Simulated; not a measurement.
The gradient vanishes at this geometry of Ga2(mu-F)2F2H2 (bridging fluorines, terminal hydrogens).

```xyz
8

Ga     0.9336    -1.0018     0.5970
Ga    -0.9339     1.0026    -0.5969
H     -0.8670     2.5094    -0.2771
F      2.0422    -0.1446     1.6640
F      0.7950     0.1720    -0.9562
H      0.8574    -2.5067     0.2698
F     -0.7915    -0.1645     0.9609
F     -2.0358     0.1336    -1.6617
```
Charge 0, spin multiplicity 1.

Q: Is this stationary point a minimum or a saddle point for PBE/def2-TZVP, restricted as run? Give the evidence from the Hessian.

A: Minimum. Modes (cm⁻¹): 48, 109, 127, 172, 227, 234 (the lowest ones).
